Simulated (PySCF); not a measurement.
Compound: C₈H₁₀NP.
Atom-mapped SMILES: `[cH:1]1[cH:2][cH:3][c:4]([PH:5][CH:6]2[CH2:7][CH2:8]2)[n:9][cH:10]1`

Probes without a nucleus sit at each ring's centroid and 1 Å off its mean plane on both sides; NICS is minus the shielding there, NICSzz its component along the normal. Level: GIAO PBE0/pcSseg-1 (PySCF, non-relativistic, gas phase) on the GFN2-xTB geometry, one conformer.

Rings: 1. C1–C2–C3–C4–N9–C10; 2. C6–C7–C8.

```csv
set,NICS(0),"NICS(1), two faces","NICS(1)zz, two faces"
P,-6.5,-10.6 / -10.6,-26.0 / -26.7
Q,-43.9,-8.6 / -8.2,-23.6 / -21.6
```

Task: Which set (ppm) belongs to which ring?

Result: P = 1, Q = 2.
- 1 (6-membered ring with N; formal bonds all aromatic): mean NICS(1)zz -26.3 ppm, shielded, aromatic by this magnetic criterion (flat ring, no four-coordinate atom).
- 2 (3-membered carbocycle; formal bonds all single): mean NICS(1)zz -22.6 ppm, shielded. C6, C7, C8 have four or more neighbours; no verdict on aromaticity is drawn.

Task: How do the rings differ in shape?

Result: 
```
ring                          bond lengths (Å)  rms pucker (Å)  HOMA  nearest outside atom to a NICS(1) probe (Å)
   1  1.387, 1.382, 1.393, 1.326, 1.321, 1.386            0.00  0.99                                hydrogen 2.61
   2                       1.504, 1.492, 1.502            0.00     –                                hydrogen 1.44
```

HOMA = 1 − mean of α(R − Ropt)² over the ring bonds, with Krygowski's 1993 parameters (CC: Ropt 1.388 Å, α 257.7 Å⁻²; CN: Ropt 1.334 Å, α 93.52 Å⁻²). A dash marks a ring with a four-coordinate atom, a triple bond, no multiple bond or a kind of bond without parameters.

Hardware: one thread, Arm Neoverse V1 (aarch64), on a shared host. Cost: 45 s wall, 1.1 GiB resident at most. This is the whole shielding run at PBE0/pcSseg-1, SCF included.

Conformer computed: `[cH:1]1[cH:2][cH:3][c:4]([PH:5][CH:6]2[CH2:7][CH2:8]2)[n:9][cH:10]1`: C3–C4–P5–C6 -60°, C4–P5–C6–C7 100°.
